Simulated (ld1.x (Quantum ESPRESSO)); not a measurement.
## Pseudopotential generation for Pt (Z = 78): TM, Wu–Cohen, non-relativistic.

* Element: Pt (Z = 78)
* Generator: ld1.x (Quantum ESPRESSO) 7.5
* Type: norm-conserving Troullier–Martins (Kleinman–Bylander form)
* Functional: Wu–Cohen
* Relativity: non-relativistic
* Frozen core: [Xe]
* Valence charge: 24
* Reference configuration: 4f14 5d9 6s0.5 6p0.5
* Partial waves: 6s (bound): rc 2.90 bohr; 6p (bound): rc 3.65 bohr; 4f (bound): rc 0.50 bohr; 5d (bound): rc 1.55 bohr
* Local potential: the d channel
* Core correction: none

All-electron outer shells of the reference configuration (Wu–Cohen, non-relativistic, ld1.x):

| shell | level (eV) | outermost node (bohr) | outermost maximum (bohr) |
| --- | --- | --- | --- |
| 4f | -83.17 | – | 0.38 |
| 5s | -80.98 | 0.54 | 0.96 |
| 5p | -51.96 | 0.55 | 1.02 |
| 5d | -8.12 | 0.58 | 1.24 |
| 6s | -4.70 | 1.27 | 2.70 |
| 6p | -1.21 | 1.42 | 3.74 |

Question: Does this generation succeed?

Answer: No. ld1.x (Quantum ESPRESSO) 7.5 stopped with "run_pseudo: Errors in PS-KS equation": the pseudo-atom solver did not find the valence states with the expected number of nodes, which is the usual sign of a ghost state. Before that it printed "Warning: n=4, l=3 expected 0 nodes, found 1".

Cost: the run behind this lasted 0.49 s of wall time on one thread (processor not recorded).
